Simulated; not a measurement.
Reaction (substitution at a C–C bond): `CCBr` + `[F][GaH][SeH]` → `C[Se][GaH][F]` + `CBr`

Isolated molecules relaxed with PBE0-D4/def2-TZVP; ΔE leaves out vibrations. CBS: MP2 limit from def2 TZ/QZ plus the TZ coupled-cluster correction, frozen cores. DFT in def2-TZVPP. For Br, Ga, Se outer-core shells are correlated without core-valence functions, which leaves a few kJ/mol of doubt a bond. Scalar relativity is left out up to krypton. One conformer a species, not always the lowest.

```csv
level,ΔE (kJ/mol)
BLYP-D4,7.4
B2PLYP,12.2
PBE-QIDH,14.8
HF/def2-SVP,25.3
```

**Question.** What does CCSD(T)/CBS give? (An estimate is asked.)

**Answer.** Computed: +13.3 kJ/mol. The listed levels differ from it by -5.9, -1.1, 1.5, 12.0 kJ/mol.

**Question.** What do rigid-rotor, harmonic-oscillator terms from PBE0-D4/def2-TZVP frequencies (298.15 K, 1 bar) make of the CCSD(T)/CBS value? (Estimate.)

**Answer.** Computed: ΔZPE = +3.2 kJ/mol, ΔH = +18.4 kJ/mol, ΔS = 1 J/(mol·K), ΔG = +18.0 kJ/mol.

Largest T1 diagnostic among the species: 0.012.

From BLYP to BHLYP (50 % exact exchange), in def2-TZVPP and without D4, ΔE moves by +5.6 kJ/mol. At CCSD(T), def2-SVP lies +14.5 kJ/mol from the extrapolated value and def2-TZVPP −0.2 kJ/mol. In def2-TZVPP, CCSD(T) changes the Hartree–Fock value by −5.2 kJ/mol (the triples alone add −1.6 kJ/mol) and MP2 changes it by −6.1 kJ/mol.

CCSD(T)/CBS has its own doubt, a few kJ/mol and more with outer-core shells, so smaller differences from it don't rank the levels.

Wall times of runs on species here (5 to 8 atoms): BLYP-D4/def2-TZVPP single point (4 runs), 1.4 to 2.1 s each; PBE0-D4/def2-TZVP vibrational analysis (4 runs), 26 s to 2.2 min each. They ran on 2 to 4 threads (processor not recorded). The program was a development build.
